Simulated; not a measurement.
The same silylene extrusion along the group F, Cl, Br.

Program: an electronic-structure code. Geometries: PBE0-D4/def2-TZVP. ΔE: electronic, gas phase. CCSD(T)/CBS is the MP2 limit (def2-TZVPP, def2-QZVPP) plus CCSD(T) − MP2 in def2-TZVPP, frozen cores. This one scheme is used for every species. Functionals use def2-TZVPP. For Br outer-core shells are correlated without core-valence functions, which leaves a few kJ/mol of doubt a bond. Scalar relativity is left out up to krypton. Each species was taken in one conformer, which may not be the lowest.

```json
{"reaction": "`CO[SiH](N)F` → `CO[Si]F` + NH₃", "r2SCAN-D4 (eV)": "2.26", "CCSD(T)/CBS(def2) (eV)": "2.15"}
{"reaction": "`CO[SiH](N)Cl` → `CO[Si]Cl` + NH₃", "r2SCAN-D4 (eV)": "2.16", "CCSD(T)/CBS(def2) (eV)": "2.06"}
{"reaction": "`CO[SiH](N)Br` → `CO[Si]Br` + NH₃", "r2SCAN-D4 (eV)": "2.10", "CCSD(T)/CBS(def2) (eV)": "2.02"}
```

Largest T1 diagnostic: 0.014, for `CO[Si]F`.

Wall-clock times of runs on species here: PBE0-D4/def2-TZVP vibrational analysis (6 runs), 7.5 s to 2.7 min each. They ran on 2 to 4 threads of AMD EPYC 7R13 or Arm Neoverse V1 (where recorded). Some shared hosts; development build.
